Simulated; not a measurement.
The hassium ion Hs2+, configuration [Rn] 5f14 6d3.5 7s1 7p1.5 (fractional occupations, a model configuration).

Calculated with a radial shooting solver on a logarithmic mesh with Libxc functionals: Dirac Kohn-Sham, PBE, spin-unpolarised, spherical densities, finite nucleus; open shells are shared between the two j in proportion to 2j + 1; Fermi nuclear charge, rms radius 5.97 fm (estimated from 0.836 A^(1/3) + 0.57 fm).

Energy parts (eV):
| part | energy |
|---|---|
| total | -1166269.87 |
| kinetic | 1601212.54 |
| electron-nucleus | -3168444.14 |
| Hartree | 418699.01 |
| exchange-correlation | -17737.28 |

Orbitals (lengths in bohr, moments of r in powers of bohr; <r^-3> diverges for s and p1/2; r(90%) holds 90 % of the orbital's charge):
| orbital | occ. | eigenvalue (eV) | r(90%) | <r^-3> | <1/r> | <r^2> |
|---|---|---|---|---|---|---|
| 1s1/2 | 2 | -173498.4 | 0.0199 | - | 169.8 | 0.0001601 |
| 2s1/2 | 2 | -34647.59 | 0.0695 | - | 44.90 | 0.002289 |
| 2p1/2 | 2 | -33698.79 | 0.0589 | - | 45.29 | 0.001497 |
| 2p3/2 | 4 | -24866.87 | 0.0759 | 64350 | 27.52 | 0.002647 |
| 3s1/2 | 2 | -9198.483 | 0.169 | - | 15.89 | 0.01503 |
| 3p1/2 | 2 | -8739.758 | 0.161 | - | 15.89 | 0.01319 |
| 3p3/2 | 4 | -6622.557 | 0.193 | 17180 | 11.16 | 0.01917 |
| 3d3/2 | 4 | -5902.741 | 0.171 | 3105 | 11.06 | 0.01409 |
| 3d5/2 | 6 | -5524.458 | 0.179 | 2133 | 10.30 | 0.01562 |
| 4s1/2 | 2 | -2583.942 | 0.351 | - | 6.783 | 0.06781 |
| 4p1/2 | 2 | -2362.487 | 0.349 | - | 6.698 | 0.06607 |
| 4p3/2 | 4 | -1768.421 | 0.407 | 4945 | 5.086 | 0.09053 |
| 4d3/2 | 4 | -1422.356 | 0.405 | 867.7 | 4.917 | 0.08657 |
| 4d5/2 | 6 | -1322.739 | 0.420 | 575.7 | 4.648 | 0.09368 |
| 4f5/2 | 6 | -867.5267 | 0.405 | 154.5 | 4.427 | 0.08149 |
| 4f7/2 | 8 | -838.6876 | 0.412 | 140.9 | 4.326 | 0.08465 |
| 5s1/2 | 2 | -658.6239 | 0.688 | - | 3.118 | 0.2669 |
| 5p1/2 | 2 | -561.9973 | 0.707 | - | 3.013 | 0.2790 |
| 5p3/2 | 4 | -397.4419 | 0.826 | 1361 | 2.387 | 0.3808 |
| 5d3/2 | 4 | -256.4596 | 0.899 | 212.0 | 2.177 | 0.4395 |
| 5d5/2 | 6 | -232.7077 | 0.938 | 137.5 | 2.066 | 0.4776 |
| 6s1/2 | 2 | -128.9759 | 1.45 | - | 1.350 | 1.173 |
| 6p1/2 | 2 | -96.3369 | 1.58 | - | 1.236 | 1.371 |
| 5f5/2 | 6 | -70.1499 | 1.21 | 25.12 | 1.651 | 0.7340 |
| 5f7/2 | 8 | -65.6457 | 1.24 | 22.40 | 1.607 | 0.7725 |
| 6p3/2 | 4 | -65.2444 | 1.92 | 240.8 | 0.9722 | 2.014 |
| 6d3/2 | 1.4 | -28.7360 | 2.61 | 23.08 | 0.7275 | 3.536 |
| 7s1/2 | 1 | -26.7541 | 3.44 | - | 0.5299 | 6.525 |
| 6d5/2 | 2.1 | -26.2326 | 2.77 | 14.25 | 0.6834 | 3.963 |
| 7p1/2 | 0.5 | -19.3167 | 4.02 | - | 0.4524 | 8.808 |
| 7p3/2 | 1 | -15.1341 | 4.81 | 33.51 | 0.3717 | 12.65 |

The highest occupied level is 7p3/2 at -15.134 eV. The electron density at the nucleus is 2.46e+07 e/bohr^3. Summed over all electrons, <r^2> = 70.82 bohr^2, which gives a Langevin (diamagnetic) susceptibility term of -56.1 x 10^-6 cm^3/mol. The density falls to 0.001 e/bohr^3 at r = 4.50 bohr.

Run time: the run behind this needed 0.23 s of wall time on one thread (processor not recorded).
